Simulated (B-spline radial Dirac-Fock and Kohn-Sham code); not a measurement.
Subshell cross sections of Cf⁶⁺, photon energy 2000 eV

System: Cf⁶⁺ in the configuration [Rn] 5f6.

Level of theory: independent-particle photoionisation in a Dirac-Hartree-Slater potential with a Latter tail, all multipoles, thresholds from Dirac-Fock ΔSCF; an atomic code on a B-spline grid. The asymmetry parameter β is from the dipole term alone. Kinetic energies are from the vacuum level. Open shells are spread statistically over j, without multiplet splitting.

The last column is dσ/dΩ = σ/(4π) · [1 − (β/2) P₂(cos θ)] at θ = 0° from the beam of unpolarised light.

```tsv
subshell	electrons	binding (eV)	kinetic (eV)	σ (kb)	β	dσ/dΩ (kb/sr)
4s	2	1920.0	80.01	19.0	1.25	0.568
4p1/2	2	1729.0	271.0	16.4	0.42	1.03
4p3/2	4	1395.7	604.3	82.6	0.85	3.78
4d3/2	4	1094.7	905.3	118	0.71	6.03
4d5/2	6	1034.9	965.1	176	1.04	6.75
4f5/2	6	636.8	1363.2	185	0.97	7.58
4f7/2	8	621.0	1379.0	?	?	?
5s	2	518.9	1481.1	7.31	1.50	0.146
5p1/2	2	439.0	1561.0	6.76	1.39	0.165
5p3/2	4	354.8	1645.2	23.9	1.32	0.650
5d3/2	4	234.3	1765.7	26.2	1.12	0.916
5d5/2	6	221.4	1778.6	37.9	1.34	0.993
5f5/2	2.57	92.61	1907.4	9.38	1.11	0.331
5f7/2	3.43	90.63	1909.4	11.8	1.11	0.415
6s	2	144.2	1855.8	1.86	1.54	0.0337
6p1/2	2	115.6	1884.4	1.55	1.48	0.0322
6p3/2	4	97.89	1902.1	4.99	1.38	0.123
```

Question: What are σ and β for 4f7/2?

Answer: σ = 234 kb, the largest of all subshells and 24 % of the total, and β = 0.99, which gives dσ/dΩ = 9.43 kb/sr.

Values without a named source are computed, but for edge energies of neutral atoms, which are taken from tables.
